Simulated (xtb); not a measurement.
C$_{4}$H$_{12}$N$_{2}$Sb, charge +2, doublet, at a GFN2-xTB geometry of the parent state (a state made from the parent by changing its charge; the spin is typed, not shown lowest); GFN1-xTB in xtb.

Here is a job for xtb.
```
$ xtb mol.xyz --gfn 1 --chrg 2 --uhf 1 --json

# file mol.xyz
19

Sb     0.23764680    -0.09261147     0.77843802
N     -0.52305611     1.56822298    -0.16899013
C     -0.73621053     1.60312201    -1.58608888
C     -0.18680246     2.84829050     0.38618458
H     -1.57698239     2.26545250    -1.81429636
H      0.14248226     1.97216852    -2.13270682
H     -0.97408735     0.59766838    -1.92268459
H      0.72834947     3.26937282    -0.05140883
H     -1.00165608     3.55544295     0.20457249
H     -0.04366713     2.75342243     1.46142684
N     -0.20021421    -1.32754175    -0.84810534
C     -0.78307819    -2.59928286    -0.49728625
C      0.87981648    -1.50517900    -1.79027345
H     -1.21864367    -3.05064239    -1.39312358
H     -0.05339321    -3.31042188    -0.08556942
H     -1.57529242    -2.44540605     0.23285111
H      1.65872818    -2.18868820    -1.42397002
H      0.48088329    -1.92113436    -2.72027085
H      1.33383221    -0.54052244    -2.01070625
```

Problem. Predict the main parts of the log of this xtb run.

Solution. 
```
   ID    Z sym.   atoms
    1   51 Sb     1
    2    7 N      2, 11
    3    6 C      3, 4, 12, 13
    4    1 H      5-10, 14-19

           -------------------------------------------------
          |                Calculation Setup                |
           -------------------------------------------------

           -------------------------------------------------
          |                 G F N 1 - x T B                 |
           -------------------------------------------------

          ...................................................
          :                      SETUP                      :
          :.................................................:
          :  # basis functions                  58          :
          :  # atomic orbitals                  57          :
          :  # shells                           39          :
          :  # electrons                        41          :
          :  # halogen bonds                     0          :
          :  max. iterations                   250          :
          :  Hamiltonian                  GFN1-xTB          :
          :  restarted?                      false          :
          :  GBSA solvation                  false          :
          :  PC potential                    false          :
          :  electronic temp.          300.0000000     K    :
          :  accuracy                    1.0000000          :
          :  -> integral cutoff          0.2500000E+02      :
          :  -> integral neglect         0.1000000E-07      :
          :  -> SCF convergence          0.1000000E-05 Eh   :
          :  -> wf. convergence          0.2000000E-04 e    :
          :  Broyden damping             0.4000000          :
          :  net charge                          2          :
          :  unpaired electrons                  1          :
          ...................................................

 iter      E             dE          RMSdq      gap      omega  full diag
   1    -22.7778662 -0.227779E+02  0.669E+00    1.07       0.0  T
   2    -22.7018732  0.759930E-01  0.560E+00    1.97       1.0  T
   3    -22.4881115  0.213762E+00  0.413E+00    1.52       1.0  T
   4    -22.7621768 -0.274065E+00  0.237E+00    1.24       1.0  T
   5    -22.8270416 -0.648649E-01  0.127E+00    1.35       1.0  T
   6    -22.8878333 -0.607917E-01  0.389E-01    0.95       1.0  T
   7    -22.8930613 -0.522800E-02  0.252E-01    1.12       1.0  T
[...]
         :: total energy             -22.658417183538 Eh    ::
[...]
    13C     0.04985 -0.03796   1.020  2.930  0.000
    14H     0.14502  0.20680   0.855  0.000  0.000
    15H     0.13740  0.19742   0.863  0.000  0.000
    16H     0.09873  0.16186   0.901  0.000  0.000
    17H     0.13358  0.19366   0.866  0.000  0.000
    18H     0.13609  0.19771   0.864  0.000  0.000
    19H     0.07903  0.14284   0.921  0.000  0.000

Wiberg/Mayer (AO) data.
largest (>0.10) Wiberg bond orders for each atom

 ---------------------------------------------------------------------------
     #   Z sym  total        # sym  WBO       # sym  WBO       # sym  WBO
 ---------------------------------------------------------------------------
     1  51 Sb   2.872 --     2 N    1.466    11 N    0.926
     2   7 N    3.513 --     1 Sb   1.466     3 C    0.988     4 C    0.984
     3   6 C    3.912 --     2 N    0.988     7 H    0.968     5 H    0.933
                             6 H    0.919
     4   6 C    3.901 --     2 N    0.984    10 H    0.957     9 H    0.933
                             8 H    0.913
     5   1 H    0.978 --     3 C    0.933
     6   1 H    0.983 --     3 C    0.919
     7   1 H    1.000 --     3 C    0.968
     8   1 H    0.975 --     4 C    0.913
     9   1 H    0.975 --     4 C    0.933
    10   1 H    0.989 --     4 C    0.957
    11   7 N    3.195 --    12 C    1.051    13 C    1.031     1 Sb   0.926
    12   6 C    3.910 --    11 N    1.051    16 H    0.964    14 H    0.907
                            15 H    0.891
    13   6 C    3.916 --    11 N    1.031    19 H    0.970    18 H    0.921
                            17 H    0.902
    14   1 H    0.973 --    12 C    0.907
    15   1 H    0.968 --    12 C    0.891
    16   1 H    0.992 --    12 C    0.964
    17   1 H    0.971 --    13 C    0.902
    18   1 H    0.975 --    13 C    0.921
    19   1 H    0.996 --    13 C    0.970
 ---------------------------------------------------------------------------

Topologies differ in total number of bonds
Writing topology from bond orders to xtbtopo.mol

 dipole moment from electron density (au)
     X       Y       Z
   0.2580  -0.3989  -1.3463  total (Debye):    3.629

           -------------------------------------------------
          | TOTAL ENERGY              -22.658417183538 Eh   |
          | GRADIENT NORM               0.070273622274 Eh/α |
          | HOMO-LUMO GAP               1.211573830408 eV   |
           -------------------------------------------------

normal termination of xtb
```
